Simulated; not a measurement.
Reactions of AlFH6N2Si, SMILES `[NH2][Al]([F])[NH][SiH3]`.

Program: an electronic-structure code. Geometries: PBE0-D4/def2-TZVP. ΔE: electronic, gas phase. CCSD(T)/CBS adds triple-zeta CCSD(T) − MP2 to the extrapolated MP2 energy (def2 sets, frozen cores). This one scheme is used for every species. Functionals use def2-TZVPP. No spin–orbit coupling; open shells (•) take unrestricted orbitals. def2 core potentials past Kr. For Sn outer-core shells are correlated without core-valence functions, which leaves a few kJ/mol of doubt a bond. Each species was taken in one conformer, which may not be the lowest.

```json
{"reaction": "`[NH2][Al]([F])[NH][SiH3]` + CH₃SH → `C[S][Al]([NH2])[F]` + `N[SiH3]`", "B2PLYP (kJ/mol)": "0", "PBE-D4 (kJ/mol)": "-9", "HF/CBS(def2) (kJ/mol)": "4", "ωB97M-V (kJ/mol)": "-2"}
{"reaction": "`[NH2][Al]([F])[NH][SiH3]` + H₂S → `[NH2][Al]([F])[SH]` + `N[SiH3]`", "B2PLYP (kJ/mol)": "-10", "PBE-D4 (kJ/mol)": "-16", "HF/CBS(def2) (kJ/mol)": "-9", "ωB97M-V (kJ/mol)": "-10"}
{"reaction": "`[NH2][Al]([F])[NH][SiH3]` + `F[SiH](F)F` → `F[Si](F)(F)[SiH3]` + `[NH2][Al]([NH2])[F]`", "B2PLYP (kJ/mol)": "68", "PBE-D4 (kJ/mol)": "44", "HF/CBS(def2) (kJ/mol)": "82", "ωB97M-V (kJ/mol)": "67"}
{"reaction": "`[NH2][Al]([F])[NH][SiH3]` + `[CH3][SnH2][CH3]` → `[CH3][SnH2][CH2][SiH3]` + `[NH2][Al]([NH2])[F]`", "B2PLYP (kJ/mol)": "56", "PBE-D4 (kJ/mol)": "46", "HF/CBS(def2) (kJ/mol)": "64", "ωB97M-V (kJ/mol)": "52"}
{"reaction": "`[NH2][Al]([F])[NH][SiH3]` → `[NH2][Al][F]`• + `[NH][SiH3]`•", "B2PLYP (kJ/mol)": "477", "PBE-D4 (kJ/mol)": "464", "HF/CBS(def2) (kJ/mol)": "370", "ωB97M-V (kJ/mol)": "499"}
{"reaction": "`[NH2][Al]([F])[NH][SiH3]` + `C=C[O][AlH][F]` → `C=C([SiH3])[O][AlH][F]` + `[NH2][Al]([NH2])[F]`", "B2PLYP (kJ/mol)": "68", "PBE-D4 (kJ/mol)": "55", "HF/CBS(def2) (kJ/mol)": "81", "ωB97M-V (kJ/mol)": "64"}
{"reaction": "`[NH2][Al]([F])[NH][SiH3]` + H₂ → `[F][AlH][NH][SiH3]` + NH₃", "B2PLYP (kJ/mol)": "66", "PBE-D4 (kJ/mol)": "63", "HF/CBS(def2) (kJ/mol)": "55", "ωB97M-V (kJ/mol)": "66"}
```

**Question.** Give the CCSD(T)/CBS values in the same order. (Estimate.)

**Answer.** Computed: -1, -9, 68, 50, 499, 65, 69 kJ/mol.

Largest T1 diagnostic: 0.015, for `[NH][SiH3]`•.

Wall times of runs on species here (2 to 14 atoms): PBE0-D4/def2-TZVPP single point (18 runs), 0.05 to 4.4 s each on 2 to 4 threads, plus one NVIDIA H100 GPU for one of the runs; B97M-V/def2-TZVPP single point (14 runs), 0.15 to 12 s each on 2 to 4 threads; PBE0-D4/def2-TZVP relaxation (18 runs), 0.15 to 47 s each on 2 to 4 threads, plus one NVIDIA H100 GPU for one of the runs; PBE0-D4/def2-TZVP vibrational analysis (14 runs), 0.15 s to 2.6 min each on 2 to 4 threads. They ran on various AMD EPYC, Arm Neoverse and Intel Xeon processors (where recorded). Some hosts and some GPUs were shared, and the program was a development build.
